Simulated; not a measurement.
Values are calculated unless marked as measured or tabulated.
Ionisation of neutral uranium, [Rn] 5f3 6d1 7s2, to U+, [Rn] 5f3 7s2, under several functionals. Scalar-relativistic Kohn-Sham, spin-polarised, spherical densities, finite nucleus; open shells are filled with parallel spins first (spin-orbit coupling, left out, can overturn this in heavy ions); a radial shooting solver on a logarithmic mesh with Libxc functionals. Known Delta-SCF values: PBEsol 5.762 eV. What does r2SCAN give, and what is its highest occupied eigenvalue?

Answer. 5.729 eV by Delta-SCF; the 6d eigenvalue is -2.744 eV. NIST: 6.194 eV (measured).

Time and hardware: 20 timed runs behind this took 0.28 to 0.39 s of wall time each (median 0.34 s), on one thread (processor not recorded).
